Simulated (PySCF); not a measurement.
Compound: C₇H₉O₂ (charge +1).
Cartesian coordinates in Å at the GFN2-xTB level; atoms count from 1:
```xyz
18
C7H9O2 angstrom
C      3.2766    0.1685    0.0060
O      2.2770   -0.7063    0.5190
C      1.0019   -0.4254    0.3534
C      0.4677    0.7059   -0.3118
C     -0.8991    0.8576   -0.4016
C     -1.7462   -0.0994    0.1605
C     -3.2237   -0.0394    0.1245
O     -1.2219   -1.1388    0.7717
C      0.0682   -1.3224    0.8799
H      3.2108    1.1575    0.4644
H      4.2239   -0.2922    0.2770
H      3.2118    0.2500   -1.0811
H      1.1206    1.4467   -0.7469
H     -1.3261    1.7111   -0.9038
H     -3.5809    0.8731    0.6014
H     -3.6495   -0.8999    0.6337
H     -3.5800   -0.0194   -0.9053
H      0.3602   -2.2207    1.4077
```

Computed geometry: GFN2-xTB, gas phase.

Take the most abundant isotopes and a rigid rotor. The values belong to one conformer with, in the numbering `[CH3:1][O:2][c:3]1[cH:4][cH:5][c:6]([CH3:7])[o+:8][cH:9]1`, C1–O2–C3–C4 0°.

Give the principal moments of inertia and the rotational constants in MHz.

Ia = 100.80, Ib = 505.60, Ic = 600.07 u·Å²; 505379 MHz·u·Å²/I gives A = 5014, B = 999.6, C = 842.2 MHz.

Classify the top.

A near-prolate asymmetric top. Ray's parameter κ = (2B − A − C)/(A − C) = -0.925; −1 is the prolate and +1 the oblate limit.

What does the inertial defect say?

Not planar: Δ = Ic − Ia − Ib = -6.33 u·Å². For a rigid frame Δ = −2 Σ m c², so Σ m c² = 3.16 u·Å² lies off the ab plane, practically all of it from hydrogen. The atom farthest from that plane is 0.90 Å away.

Estimate the classical rotational partition function at 10 K, 50 K and 200 K.

Point group Cs, symmetry number σ = 1; q = (√π/σ)·√((kT/h)³/(ABC)), k/h = 20836.6 MHz/K: 2590 at 10 K, 29000 at 50 K, 232000 at 200 K.

Whether it is a minimum is left open (no frequencies). Constants of a rigid frame at the computed geometry: no zero-point averaging, no centrifugal distortion.

The PBE0/pcSseg-1 NMR shielding run behind this (18 atoms in its input) took 32 s on one thread of Arm Neoverse V2, with a peak memory of 0.86 GiB. The host was shared with other jobs.
